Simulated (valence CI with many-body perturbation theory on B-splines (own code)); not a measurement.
Fl¹⁰⁷⁺: electric-dipole lines

Method: configuration interaction combined with many-body perturbation theory (CI+MBPT): five valence electrons over a frozen Dirac-Fock core [He], a basis of 11 s, 11 p, 10 d, 8 f, 5 g, 2 h functions for each j, with the one-electron correlation potential Σ1, the two-electron term Σ2, the three-electron term Σ3, Breit, model QED; selected CI, second order for the rest, scaled by the run's own slope (own B-spline code, finite nucleus).

The last digits are not significant, and no measured levels were compared; by estimate large intervals hold to a few tenths of a per cent, small ones and those within an open d or f shell to about a per cent. Among the levels kept, up to 5100 cm⁻¹ of a level comes from second order outside the variational space, and about a tenth of that is noise between levels of different J, which matters for small intervals. The start configuration was taken from a lighter ion of the sequence.

Lines 1 to 50 of 600 in falling wavelength, among levels below 38809 eV, chosen from the strongest by gf and those to the six lowest levels. Wavelengths and rates use the calculated energies. Electric multipoles are in the length gauge, E1 and E2 with the static RPA response of the core. Weak lines are less certain than strong ones. Lines between different terms over intervals too small for the method are left out, as are lines whose strength nearly cancels. The highest levels of a list are the least certain.

Levels are named by their leading jj configuration (3d3/2^4 stands for four electrons in 3d with j = 3/2), which in mixed levels can hold well under half, so a name can repeat and another be missing. Letters in brackets count levels of one name in rising energy.

| λ vac (Å) | Upper | Lower | A (s⁻¹) | S (a.u.) with core polarisation | S without |
| --- | --- | --- | --- | --- | --- |
| 1088 | (2s^2 2p1/2^2 7p1/2) J=1/2 | (2s^2 2p1/2^2 7s) J=1/2 | 1.85e+08 | 2.36e-01 | 2.36e-01 |
| 879.7 | (2s^2 2p1/2^2 6d3/2) J=3/2 | (2s^2 2p1/2^2 6p3/2) J=3/2 | 3.98e+07 | 5.36e-02 | 5.36e-02 |
| 799.2 | (2s^2 2p1/2^2 6h11/2) J=11/2 | (2s^2 2p1/2^2 6g9/2) J=9/2 | 1.36e+08 | 4.12e-01 | 4.12e-01 |
| 674.0 | (2s^2 2p1/2^2 6p1/2) J=1/2 | (2s^2 2p1/2^2 6s) J=1/2 | 4.01e+08 | 1.21e-01 | 1.21e-01 |
| 523.6 | (2s^2 2p1/2^2 6h9/2) J=9/2 | (2s^2 2p1/2^2 6g7/2) J=7/2 | 4.73e+08 | 3.35e-01 | 3.35e-01 |
| 518.2 | (2s^2 2p1/2^2 6g9/2) J=9/2 | (2s^2 2p1/2^2 6f7/2) J=7/2 | 8.83e+08 | 6.06e-01 | 6.06e-01 |
| 494.9 | (2s^2 2p1/2^2 5d3/2) J=3/2 | (2s^2 2p1/2^2 5p3/2) J=3/2 | 1.00e+08 | 2.40e-02 | 2.40e-02 |
| 372.0 | (2s^2 2p1/2^2 5p1/2) J=1/2 | (2s^2 2p1/2^2 5s) J=1/2 | 1.08e+09 | 5.49e-02 | 5.49e-02 |
| 300.4 | (2s^2 2p1/2^2 6g7/2) J=7/2 | (2s^2 2p1/2^2 6f5/2) J=5/2 | 4.36e+09 | 4.67e-01 | 4.67e-01 |
| 297.4 | (2s^2 2p1/2^2 5g9/2) J=9/2 | (2s^2 2p1/2^2 5f7/2) J=7/2 | 1.45e+09 | 1.89e-01 | 1.89e-01 |
| 262.5 | (2s^2 2p1/2^2 6f7/2) J=7/2 | (2s^2 2p1/2^2 6d5/2) J=5/2 | 8.77e+09 | 6.26e-01 | 6.26e-01 |
| 210.5 | (2s^2 2p1/2^2 4d3/2) J=3/2 | (2s^2 2p1/2^2 4p3/2) J=3/2 | 4.62e+08 | 8.51e-03 | 8.51e-03 |
| 181.1 | (2s^2 2p1/2^2 4p1/2) J=1/2 | (2s^2 2p1/2^2 4s) J=1/2 | 3.43e+09 | 2.01e-02 | 2.01e-02 |
| 173.3 | (2s^2 2p1/2^2 5g7/2) J=7/2 | (2s^2 2p1/2^2 5f5/2) J=5/2 | 7.08e+09 | 1.46e-01 | 1.46e-01 |
| 152.0 | (2s^2 2p1/2^2 5f7/2) J=7/2 | (2s^2 2p1/2^2 5d5/2) J=5/2 | 1.84e+10 | 2.56e-01 | 2.56e-01 |
| 126.5 | (2s^2 2p1/2^2 6f5/2) J=5/2 | (2s^2 2p1/2^2 6d3/2) J=3/2 | 7.25e+10 | 4.35e-01 | 4.35e-01 |
| 117.1 | (2s^2 2p1/2^2 6d5/2) J=5/2 | (2s^2 2p1/2^2 6p3/2) J=3/2 | 1.06e+11 | 5.04e-01 | 5.04e-01 |
| 98.18 | (2s 2p1/2^2 2p3/2 3p1/2) J=5/2 | (2s 2p1/2^2 2p3/2 3s) J=3/2 [a] | 2.57e+09 | 7.20e-03 | 7.20e-03 |
| 91.00 | (2s 2p1/2^2 2p3/2 3p1/2) J=3/2 [a] | (2s 2p1/2^2 2p3/2 3s) J=3/2 [a] | 1.17e+09 | 1.74e-03 | 1.74e-03 |
| 84.43 | (2s^2 2p1/2^2 3d3/2) J=3/2 | (2s^2 2p1/2^2 3p3/2) J=3/2 | 1.61e+09 | 1.91e-03 | 1.91e-03 |
| 83.94 | (2s 2p1/2^2 2p3/2 3p1/2) J=1/2 | (2s 2p1/2^2 2p3/2 3s) J=3/2 [b] | 7.01e+09 | 4.09e-03 | 4.09e-03 |
| 83.53 | (2s 2p1/2^2 2p3/2 3p1/2) J=3/2 [b] | (2s 2p1/2^2 2p3/2 3s) J=3/2 [b] | 4.44e+09 | 5.11e-03 | 5.11e-03 |
| 82.69 | (2s^2 2p1/2 2p3/2 3p1/2) J=5/2 | (2s^2 2p1/2 2p3/2 3s) J=3/2 [b] | 4.58e+09 | 7.66e-03 | 7.66e-03 |
| 80.65 | (2s^2 2p1/2 2p3/2 3p1/2) J=3/2 [a] | (2s^2 2p1/2 2p3/2 3s) J=1/2 | 2.85e+09 | 2.95e-03 | 2.95e-03 |
| 79.67 | (2s^2 2p1/2^2 4f7/2) J=7/2 | (2s^2 2p1/2^2 4d5/2) J=5/2 | 3.60e+10 | 7.18e-02 | 7.18e-02 |
| 75.25 | (2s^2 2p1/2 2p3/2 3p1/2) J=3/2 [a] | (2s^2 2p1/2 2p3/2 3s) J=5/2 | 3.18e+09 | 2.67e-03 | 2.67e-03 |
| 74.30 | (2s 2p1/2^2 2p3/2 3d3/2) J=5/2 [b] | (2s 2p1/2^2 2p3/2 3p3/2) J=5/2 [b] | 2.06e+09 | 2.50e-03 | 2.50e-03 |
| 73.88 | (2s^2 2p1/2 2p3/2 3p1/2) J=5/2 | (2s^2 2p1/2 2p3/2 3s) J=5/2 | 5.84e+09 | 6.97e-03 | 6.97e-03 |
| 73.29 | (2s^2 2p1/2^2 5f5/2) J=5/2 | (2s^2 2p1/2^2 5d3/2) J=3/2 | 1.53e+11 | 1.78e-01 | 1.78e-01 |
| 72.63 | (2s^2 2p1/2 2p3/2 3p1/2) J=1/2 | (2s^2 2p1/2 2p3/2 3s) J=3/2 [a] | 1.13e+10 | 4.28e-03 | 4.28e-03 |
| 72.08 | (2s^2 2p1/2 2p3/2 3p1/2) J=3/2 [a] | (2s^2 2p1/2 2p3/2 3s) J=3/2 [a] | 5.67e+09 | 4.19e-03 | 4.19e-03 |
| 69.42 | (2s 2p1/2^2 2p3/2 3p1/2) J=3/2 [b] | (2s 2p1/2^2 2p3/2 3s) J=1/2 | 7.15e+09 | 4.72e-03 | 4.72e-03 |
| 67.95 | (2s^2 2p1/2 2p3/2 3d3/2) J=7/2 | (2s^2 2p1/2 2p3/2 3p3/2) J=7/2 | 2.49e+09 | 3.08e-03 | 3.08e-03 |
| 67.67 | (2s^2 2p1/2^2 5d5/2) J=5/2 | (2s^2 2p1/2^2 5p3/2) J=3/2 | 2.48e+11 | 2.28e-01 | 2.28e-01 |
| 67.45 | (2s^2 2p1/2^2 3p1/2) J=1/2 | (2s^2 2p1/2^2 3s) J=1/2 | 1.72e+10 | 5.21e-03 | 5.21e-03 |
| 67.01 | (2s 2p1/2^2 2p3/2 3d3/2) J=7/2 | (2s 2p1/2^2 2p3/2 3p3/2) J=7/2 | 2.76e+09 | 3.28e-03 | 3.28e-03 |
| 64.42 | (2s 2p1/2^2 2p3/2 3p1/2) J=5/2 | (2s 2p1/2^2 2p3/2 3s) J=5/2 | 9.67e+09 | 7.65e-03 | 7.65e-03 |
| 61.25 | (2s 2p1/2^2 2p3/2 3p1/2) J=3/2 [a] | (2s 2p1/2^2 2p3/2 3s) J=5/2 | 1.87e+10 | 8.49e-03 | 8.49e-03 |
| 60.19 | (2s^2 2p1/2 2p3/2 3d3/2) J=5/2 [b] | (2s^2 2p1/2 2p3/2 3p3/2) J=5/2 [a] | 2.64e+09 | 1.71e-03 | 1.71e-03 |
| 44.40 | (2s^2 2p1/2 2p3/2 3p1/2) J=3/2 [b] | (2s^2 2p1/2 2p3/2 3s) J=3/2 [b] | 1.32e+10 | 2.27e-03 | 2.27e-03 |
| 43.33 | (2s^2 2p1/2 2p3/2 3p1/2) J=3/2 [b] | (2s^2 2p1/2 2p3/2 3s) J=1/2 | 1.11e+10 | 1.78e-03 | 1.78e-03 |
| 41.72 | (2s^2 2p1/2 2p3/2 3p1/2) J=3/2 [b] | (2s^2 2p1/2 2p3/2 3s) J=5/2 | 4.21e+10 | 6.04e-03 | 6.04e-03 |
| 40.73 | (2s^2 2p1/2 2p3/2 3p1/2) J=3/2 [b] | (2s^2 2p1/2 2p3/2 3s) J=3/2 [a] | 1.12e+10 | 1.49e-03 | 1.49e-03 |
| 38.27 | (2s^2 2p1/2^2 4f5/2) J=5/2 | (2s^2 2p1/2^2 4d3/2) J=3/2 | 2.96e+11 | 4.91e-02 | 4.91e-02 |
| 34.09 | (2s^2 2p1/2^2 4d5/2) J=5/2 | (2s^2 2p1/2^2 4p3/2) J=3/2 | 7.06e+11 | 8.28e-02 | 8.28e-02 |
| 33.92 | (2s^2 2p1/2 2p3/2 3p1/2) J=5/2 | (2s^2 2p1/2^2 4d3/2) J=3/2 | 6.08e+09 | 7.03e-04 | 7.03e-04 |
| 31.96 | (2s^2 2p1/2^2 6d3/2) J=3/2 | (2s 2p1/2^2 2p3/2 3d5/2) J=1/2 | 1.47e+10 | 9.51e-04 | 9.51e-04 |
| 29.53 | (2s 2p1/2^2 2p3/2 3p1/2) J=5/2 | (2s^2 2p1/2 2p3/2 3p1/2) J=3/2 [b] | 1.43e+10 | 1.09e-03 | 1.09e-03 |
| 29.35 | (2s^2 2p1/2 2p3/2 3d3/2) J=5/2 [b] | (2s^2 2p1/2^2 5p3/2) J=3/2 | 9.55e+09 | 7.15e-04 | 7.15e-04 |
| 28.30 | (2s^2 2p1/2^2 6d3/2) J=3/2 | (2s^2 2p1/2^2 6p1/2) J=1/2 | 5.42e+12 | 2.42e-01 | 2.42e-01 |

A run of the calculation behind this took 74 s on one thread of Arm Neoverse V1. The host was shared with other jobs, which can slow a run.
